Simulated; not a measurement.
Reactions of Cl2H5NO2Si2, SMILES `O[SiH2]N[Si](O)(Cl)Cl`.

Gas-phase electronic energies from the program, PBE0-D4/def2-TZVP geometries. CCSD(T)/CBS adds triple-zeta CCSD(T) − MP2 to the extrapolated MP2 energy (def2 sets, frozen cores). This one scheme is used for every species, atoms too. DFT in def2-TZVPP. Open shells (•) are unrestricted, without spin–orbit coupling. Spin–orbit coupling would lower the free atoms: a little for Cl, O, Si. def2 core potentials past Kr. Bonds to Ge, In are less sure, by a few kJ/mol each and by 10 to 20 or more in all where they break to atoms, as the def2 sets lack core-valence functions. Scalar relativity is left out up to krypton. Each species was taken in one conformer, which may not be the lowest.

```csv
reaction,PBE-D4 (kJ/mol),HF/CBS(def2) (kJ/mol),CCSD/CBS(def2) (kJ/mol)
`O[SiH2]N[Si](O)(Cl)Cl` + `C[SiH2]Cl` → `C[SiH](Cl)[SiH2]O` + `N[Si](O)(Cl)Cl`,66,100,89
`O[SiH2]N[Si](O)(Cl)Cl` + `OC(O)F` → `O[SiH2]OC(O)F` + `N[Si](O)(Cl)Cl`,-31,-48,-37
`O[SiH2]N[Si](O)(Cl)Cl` + `C[SiH](N)O` → `C[SiH](O)N[SiH2]O` + `N[Si](O)(Cl)Cl`,-2,-4,-2
`O[SiH2]N[Si](O)(Cl)Cl` + `[OH][GeH2][OH]` → `O[SiH2][O][GeH2][OH]` + `N[Si](O)(Cl)Cl`,-44,-71,-55
`O[SiH2]N[Si](O)(Cl)Cl` + `F[Si](S)(Cl)Cl` → `O[SiH2]S[Si](F)(Cl)Cl` + `N[Si](O)(Cl)Cl`,-9,9,2
`O[SiH2]N[Si](O)(Cl)Cl` + `O[SiH2][AlH2]` → `O[Si](O)(Cl)Cl` + `O[SiH2]N[SiH2][AlH2]`,0,-4,0
`O[SiH2]N[Si](O)(Cl)Cl` + H₂ → `O[SiH2]N[SiH](O)Cl` + HCl,90,69,83
`O[SiH2]N[Si](O)(Cl)Cl` + `[SiH3][O][InH][O][SiH3]` → `O[SiH2]N[SiH](O)Cl` + `[SiH3][O][In]([Cl])[O][SiH3]`,22,-8,11
`O[SiH2]N[Si](O)(Cl)Cl` → 2 Cl• + 5 H• + N• + 2 O• + 2 Si•,4502,3173,4407
`O[SiH2]N[Si](O)(Cl)Cl` → `O[SiH](O)N[SiH](Cl)Cl`,-2,-10,-6
```

Problem. Give the CCSD(T)/CBS values in the same order. (Best estimate.)

Solution. The program gave: 88, -36, -2, -52, 0, 1, 88, 12, 4484, -5 kJ/mol.

Largest T1 diagnostic: 0.015, for `[SiH3][O][InH][O][SiH3]`.

Wall-clock times of runs on species here (2 to 15 atoms): PBE-D4/def2-TZVPP single point (21 runs), 0.1 to 18 s each on 2 to 4 threads, plus one NVIDIA H100 GPU for 5 of the runs; PBE0-D4/def2-TZVP vibrational analysis (9 runs), 0.15 s to 8 min each on 2 to 4 threads, plus one NVIDIA H100 GPU for one of the runs. They ran on various AMD EPYC and Arm Neoverse processors (where recorded). Some hosts and some GPUs were shared, and the program was a development build.
